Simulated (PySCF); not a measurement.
Geometry (Å), X unknown:
```
atom      x      y      z
  X1   0.00   0.00   0.00
  C2  -0.01   0.00   2.01
  O3  -0.02   0.00   3.15
  C4   0.01   0.00  -2.01
  O5   0.02   0.01  -3.15
  C6   2.01   0.01   0.01
  O7   3.15   0.01   0.01
  C8  -2.01  -0.01  -0.01
  O9  -3.15  -0.01  -0.01
 C10  -0.01   2.01   0.00
 O11  -0.02   3.15   0.01
 C12   0.01  -2.01   0.00
 O13   0.02  -3.15   0.00
```

Total charge 0, multiplicity 1, GFN2-xTB geometry.

GIAO shieldings of the other atoms, PBE0, x2c-SVPall-2c with free s on X and x2c-SVPall-2c elsewhere, two-component X2C with screened spin–orbit coupling, IEF-PCM dichloromethane (PySCF).

| atoms | spin-free (ppm) | with spin–orbit (ppm) |
| --- | --- | --- |
| O3/O5/O7/O9/O11/O13 | -19.5 | -22.2 |
| C2/C4/C6/C8/C10/C12 | 0.9 | 15.4 |

The difference holds spin–orbit coupling.

Problem. What is X, and roughly what is its own shielding with spin–orbit coupling?

Solution. X is tungsten (W); σ = 9167 ppm at X1. The compound is `[O+]#[C-]->[W](<-[C-]#[O+])(<-[C-]#[O+])(<-[C-]#[O+])(<-[C-]#[O+])<-[C-]#[O+]`, C₆O₆W.

Of two timed runs behind this (inputs of 13 atoms), the shorter took 3.7 min of wall time and the longer 12 min, on one thread of Arm Neoverse V2. The hosts were shared, so the times are rough.
